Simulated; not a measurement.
Cm, 96 electrons, occupied as [Rn] 5f8 7s2 (not the ground configuration).

Method: scalar-relativistic Kohn-Sham, r2SCAN, spin-unpolarised, spherical densities, finite nucleus; meta-GGA in the generalised Kohn-Sham scheme; Fermi nuclear charge, rms radius 5.8153 fm; computed with a radial shooting solver on a logarithmic mesh with Libxc functionals.

Energy parts (eV):
| part | energy |
|---|---|
| total | -849077.49 |
| kinetic | 1016094.86 |
| electron-nucleus | -2165493.43 |
| Hartree | 314203.86 |
| exchange-correlation | -13882.78 |

Orbitals (lengths in bohr, moments of r in powers of bohr; r(max) is where P^2 peaks):
orbital  occ.  eigenvalue (eV)       <r^4>      <r^2>    r(max)
1s          2        -128839.0   1.558e-07  0.0002317  0.007508
2s          2        -24528.59  0.00002087   0.003440   0.04517
2p          6        -20068.20  0.00001987   0.003149   0.03908
3s          2        -6293.028   0.0007329    0.02202    0.1282
3p          6        -5063.305   0.0009045    0.02403    0.1320
3d         10        -4060.815   0.0007041    0.02011    0.1082
4s          2        -1651.357     0.01446     0.1007    0.2848
4p          6        -1249.057     0.02047     0.1187    0.3062
4d         10        -865.6429     0.02546     0.1289    0.3090
4f         14        -468.8377     0.02746     0.1251    0.2668
5s          2        -373.5338      0.2502     0.4231    0.5866
5p          6        -247.1098      0.4154     0.5400    0.6528
5d         10        -118.6968      0.8271     0.7395    0.7312
5f          8          -3.0155       13.14      2.158    0.9238
6s          2         -53.8186       6.263      2.080     1.243
6p          6         -24.2014       16.88      3.311     1.499
7s          2          -3.9840       568.5      19.02     3.470

The highest occupied level is 5f at -3.016 eV. The density falls to 0.001 e/bohr^3 at r = 5.20 bohr.

Time and hardware: the calculation behind this took 0.18 s of wall time on one thread (processor not recorded).
